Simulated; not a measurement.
H$_{2}$Al$_{2}$Cl$_{4}$O$_{2}$, quintet, at a GFN2-xTB geometry of the parent state (such geometries of metal compounds can be far from the true shape) (a higher spin typed on purpose: for a closed-shell molecule this is an excited state); SVWN5/STO-3G.

Here is a job for the program.
Input:
```yaml
crystal:
  periodic: [false, false, false]
  atoms:
    - {symbol: Al, position_ang: [1.39554488, 0.13234819, -0.00591138]}
    - {symbol: Al, position_ang: [-1.39554488, -0.13234819, 0.00591138]}
    - {symbol: O, position_ang: [-0.11388515, 1.20008639, -0.01735302]}
    - {symbol: H, position_ang: [-0.20429387, 2.15278539, -0.03112887]}
    - {symbol: Cl, position_ang: [2.32316082, 0.24642157, 1.79528616]}
    - {symbol: Cl, position_ang: [2.31291134, 0.19324596, -1.81492406]}
    - {symbol: O, position_ang: [0.11388515, -1.20008639, 0.01735302]}
    - {symbol: H, position_ang: [0.20429387, -2.15278539, 0.03112887]}
    - {symbol: Cl, position_ang: [-2.31291134, -0.19324596, 1.81492406]}
    - {symbol: Cl, position_ang: [-2.32316082, -0.24642157, -1.79528616]}
basis:
  gaussian:
    orbitals: STO-3G
hamiltonian:
  xc: {name: SVWN5}
magnetization: {spin_polarized: false, initial_magnetization: 4}
```

Output, abridged:

```
Functional definition: SVWN5
759 factors; integrals over basis functions are off by at most 7.4e-5 eV
mean field evaluation 1: about -66383.0501 eV, gradient 3.6e1 eV
mean field evaluation 2: about -66383.0270 eV, gradient 3.6e1 eV
mean field evaluation 4: about -66384.8203 eV, gradient 4.1e1 eV
mean field evaluation 8: about -66393.4107 eV, gradient 9.4e0 eV
mean field evaluation 16: about -66393.7685 eV, gradient 6.2e-1 eV
mean field evaluation 32: about -66394.0074 eV, gradient 2.0e-6 eV
mean field evaluation 64: about -66393.6854 eV, gradient 4.4e-4 eV
mean field evaluation 96: about -66393.7143 eV, gradient 3.5e-1 eV
mean field evaluation 128: about -66393.6846 eV, gradient 2.1e0 eV
mean field evaluation 160: about -66393.7960 eV, gradient 3.3e0 eV
mean field evaluation 192: about -66393.0567 eV, gradient 9.6e-1 eV
mean field evaluation 224: about -66393.8434 eV, gradient 2.4e-4 eV
mean field -66394.00738814 eV, -2439.9347680396 hartree, gradient 1.6e-6 eV, S^2 6.000000; 14 other end points of the search recorded, 0 dependent functions left out
reference -66394.00741295 eV, -2439.9347689512 hartree; 58, 54 occupied and 8, 12 virtual orbitals, 759 factors
Total energy: -66394.00741295 eV, -2439.9347689512 hartree
```
